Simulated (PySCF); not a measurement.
C4H6OSe, SMILES C=C1CO[C@H]1[SeH]. Heavy atoms are numbered as in [CH2:1]=[C:2]1[CH2:3][O:4][C@H:5]1[SeH:6]. Hydrogens are named by the atom that carries them.

Geometry optimised at PBE0-D3(BJ)/def2-SVP. The structure was generated by enumeration; whether it is a known compound was not checked. The values are those of a single conformer.

Computed with PBE0/def2-TZVP (PySCF).

ESP charges are fitted to the potential on shells at 1.4 to 2.0 van der Waals radii. Atomic charges (e), one atom of each kind:

| atom | Mulliken | ESP fit | meta-Löwdin | IAO | Löwdin |
|---|---|---|---|---|---|
| C1 (CH2) | -0.23 | -0.49 | -0.28 | -0.34 | -0.18 |
| C2 | -0.17 | 0.17 | 0.00 | 0.00 | -0.22 |
| C3 (CH2) | 0.02 | -0.01 | -0.01 | -0.06 | -0.24 |
| O4 | -0.29 | -0.30 | -0.40 | -0.41 | 0.17 |
| C5 (CH) | 0.10 | 0.02 | 0.02 | -0.02 | -0.46 |
| Se6 (SeH) | -0.17 | -0.23 | -0.04 | -0.01 | 0.22 |
| H on C1 | 0.14 | 0.19 | 0.14 | 0.17 | 0.14 |
| H on C3 | 0.11 | 0.08 | 0.12 | 0.15 | 0.13 |
| H on C5 | 0.13 | 0.12 | 0.13 | 0.16 | 0.14 |
| H on Se6 | 0.11 | 0.15 | 0.06 | 0.05 | 0.04 |

Problem. Give the Mayer and Wiberg (Löwdin basis) orders of the bonds. (Estimate from the structure and the level; the computed values follow.)

Solution. 
```csv
bond,Mayer,Wiberg
C1–C2,1.84,2.10
C2–C3,1.07,1.14
C3–O4,1.01,1.39
C2–C5,1.07,1.13
O4–C5,1.07,1.45
C5–Se6,1.01,1.41
```
